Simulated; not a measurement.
`B[CH](Cl)[GaH][OH]` + `COC` → `C[O][GaH][OH]` + `BC(C)Cl`  (formal exchange of groups at a Ga–C bond)

Isolated molecules relaxed with PBE0-D4/def2-TZVP; ΔE leaves out vibrations. CCSD(T)/CBS adds triple-zeta CCSD(T) − MP2 to the extrapolated MP2 energy (def2 sets, frozen cores). Functionals use def2-TZVPP. HSE06 is defined as in plane-wave codes. For Ga outer-core shells are correlated without core-valence functions, which leaves a few kJ/mol of doubt a bond. Scalar relativity is left out up to krypton. Each species was taken in one conformer, which may not be the lowest. Close contacts that the SMILES don't draw, and that count in the energies: Cl···B 2.10 Å in `B[CH](Cl)[GaH][OH]`; Cl···B 2.13 Å in `BC(C)Cl`.

`B[CH](Cl)[GaH][OH]`:

Cartesian coordinates in Å:
```
B -0.430 -0.975 1.299
C -0.699 -0.096 0.028
Cl -1.599 0.770 1.386
Ga 0.772 1.001 -0.682
O 1.500 0.477 -2.228
H 0.547 -0.766 1.958
H -1.135 -1.911 1.531
H -1.466 -0.444 -0.660
H 1.414 2.239 -0.003
H 1.095 -0.295 -2.629
```

`COC`:

```xyz
9

C     0.659   -0.914    0.280
O    -0.657   -0.440    0.253
C    -0.736    0.863   -0.251
H     1.100   -0.940   -0.727
H     0.638   -1.928    0.682
H     1.300   -0.291    0.920
H    -0.361    0.920   -1.283
H    -1.785    1.160   -0.239
H    -0.159    1.570    0.364
```

`C[O][GaH][OH]`:

Z-matrix (Å, degrees):
```
C
O 1 1.409
H 1 1.096 2 109.6
H 1 1.096 2 113.1 3 -120.9
H 1 1.095 2 109.6 3 118.3
Ga 2 1.770 1 123.0 3 120.3
O 6 1.786 2 112.7 1 0.1
H 6 1.546 2 121.2 1 -179.9
H 7 0.959 6 114.5 2 179.9
```

`BC(C)Cl`:

Cartesian coordinates in Å:
```
B -0.475 -0.960 -0.980
C -0.435 0.268 -0.023
C 0.595 0.441 1.049
Cl 0.150 0.962 -1.650
H -1.483 -1.228 -1.561
H 0.482 -1.675 -1.025
H -1.368 0.792 0.174
H 0.768 1.489 1.302
H 1.540 -0.024 0.767
H 0.226 -0.064 1.948
```

```json
{"level": "PBE-D4", "ΔE (kJ/mol)": "-113.7", "difference from CCSD(T)/CBS": "5.6"}
{"level": "revPBE-D4", "ΔE (kJ/mol)": "-114.0", "difference from CCSD(T)/CBS": "5.3"}
{"level": "B97M-V", "ΔE (kJ/mol)": "-123.0", "difference from CCSD(T)/CBS": "-3.7"}
{"level": "r2SCAN0-D4", "ΔE (kJ/mol)": "-121.9", "difference from CCSD(T)/CBS": "-2.6"}
{"level": "HSE06-D4", "ΔE (kJ/mol)": "-115.0", "difference from CCSD(T)/CBS": "4.3"}
{"level": "CAM-B3LYP-D4", "ΔE (kJ/mol)": "-121.4", "difference from CCSD(T)/CBS": "-2.1"}
{"level": "BLYP", "ΔE (kJ/mol)": "-118.4", "difference from CCSD(T)/CBS": "0.9"}
{"level": "PBE0", "ΔE (kJ/mol)": "-115.5", "difference from CCSD(T)/CBS": "3.8"}
{"level": "LC-ωPBE", "ΔE (kJ/mol)": "-118.4", "difference from CCSD(T)/CBS": "0.9"}
{"level": "RPA@PBE/def2-TZVPP", "ΔE (kJ/mol)": "-115.1", "difference from CCSD(T)/CBS": "4.2"}
{"level": "CCSD(T)/CBS", "ΔE (kJ/mol)": "-119.3", "difference from CCSD(T)/CBS": "0"}
```

Largest T1 diagnostic among the species: 0.015.

Leaving LDA and LC-ωPBE aside and taking each functional with its dispersion term where it has one, the values, not all of them listed here, spread over 9.7 kJ/mol, from B2PLYP to PBE-D4. From BLYP to BHLYP (50 % exact exchange), in def2-TZVPP and without D4, ΔE moves by −4.5 kJ/mol. At CCSD(T), def2-SVP lies −5.4 kJ/mol from the extrapolated value and def2-TZVPP −1.4 kJ/mol.

CCSD(T)/CBS has its own doubt, a few kJ/mol and more with outer-core shells, so smaller differences from it don't rank the levels.

Wall times of runs on species here (9 to 10 atoms): revPBE-D4/def2-TZVPP single point (4 runs), 0.9 to 4.4 s each on 2 to 4 threads; LC-wPBE/def2-TZVPP single point (4 runs), 1.1 to 5.5 s each on 2 to 4 threads; CAM-B3LYP-D4/def2-TZVPP single point (4 runs), 1.2 to 6.5 s each on 2 to 4 threads; CCSD(T)/def2-SVP single point (4 runs), 0.8 to 7 s each on 2 to 4 threads; PBE0-D4/def2-TZVP relaxation (4 runs), 6 to 56 s each on 2 to 4 threads, plus one NVIDIA H100 GPU for one of the runs; PBE0-D4/def2-TZVP vibrational analysis (4 runs), 36 s to 4.3 min each on 2 to 4 threads, plus one NVIDIA H100 GPU for one of the runs. They ran on various AMD EPYC and Arm Neoverse processors. The hosts and some GPUs were shared with other jobs. The program was a development build.
